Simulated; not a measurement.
The nobelium ion No3+, configuration [Rn] 5f12 6d1 (not the ground configuration).

All-electron calculation, scalar-relativistic Kohn-Sham, PBE, spin-polarised, spherical densities, finite nucleus; open shells are filled with parallel spins first (spin-orbit coupling, left out, can overturn this in heavy ions); Fermi nuclear charge, rms radius 5.9 fm (estimated from 0.836 A^(1/3) + 0.57 fm). Program: a radial shooting solver on a logarithmic mesh with Libxc functionals.

Energy parts (eV):
| part | energy |
|---|---|
| total | -994286.70 |
| kinetic | 1228715.46 |
| electron-nucleus | -2568599.04 |
| Hartree | 361111.82 |
| exchange-correlation | -15514.95 |

Orbitals (lengths in bohr, moments of r in powers of bohr; <r^-3> diverges for s and p1/2; r(max) is where P^2 peaks):
orbital  occ.  eigenvalue (eV)  <r^-3>    r(max)       <r^4>
1s down     1        -149976.0       -  0.006633   1.106e-07
1s up       1        -149976.0       -  0.006633   1.106e-07
2s up       1        -29251.04       -   0.04084  0.00001432
2s down     1        -29251.01       -   0.04084  0.00001432
2p up       3        -23294.58   74720   0.03612  0.00001473
2p down     3        -23294.55   74720   0.03612  0.00001473
3s up       1        -7646.354       -    0.1166   0.0005038
3s down     1        -7646.019       -    0.1166   0.0005037
3p up       3        -6030.438   18890    0.1221   0.0006588
3p down     3        -6030.077   18890    0.1221   0.0006587
3d up       5        -4846.745    1885    0.1004   0.0005178
3d down     5        -4846.449    1885    0.1004   0.0005177
4s up       1        -2085.205       -    0.2584    0.009678
4s down     1        -2084.981       -    0.2585    0.009678
4p up       3        -1559.692    5242    0.2815     0.01430
4p down     3        -1559.509    5241    0.2815     0.01430
4d up       5        -1108.541   486.3    0.2839     0.01751
4d down     5        -1108.332   486.3    0.2839     0.01750
4f up       7        -658.3165   112.8    0.2421     0.01737
4f down     7        -657.9878   112.7    0.2421     0.01735
5s up       1        -511.1893       -    0.5237      0.1540
5s down     1        -510.1968       -    0.5234      0.1536
5p up       3        -341.5795    1378    0.5883      0.2645
5p down     3        -340.3496    1381    0.5880      0.2639
5d up       5        -185.3168   108.4    0.6537      0.4969
5d down     5        -183.9402   108.6    0.6532      0.4962
6s up       1         -98.9671       -     1.086       3.463
6s down     1         -97.6413       -     1.086       3.471
6p up       3         -58.4410   222.4     1.318       8.873
6p down     3         -57.1960   221.7     1.319       8.934
5f up       7         -42.5506   14.46    0.7753       2.558
5f down     5         -41.1263   14.46    0.7748       2.588
6d up       1         -25.8723   9.130     1.828       46.83
6d down     0         -24.7768   9.000     1.833       47.56

The highest occupied level is 6d up at -25.872 eV. The electron density at the nucleus is 1.637e+07 e/bohr^3 (large components only). Summed over all electrons, <r^2> = 49.70 bohr^2, which gives a Langevin (diamagnetic) susceptibility term of -39.4 x 10^-6 cm^3/mol. Spin moment in Bohr magnetons: 3. The spin density at the nucleus is -33.08 e/bohr^3 (1s -0.03, 2s -2.99, 3s -13.71, 4s 13.70, 5s -41.00, 6s 10.95).

Time and hardware: the calculation behind this took 0.73 s on one thread (processor not recorded).
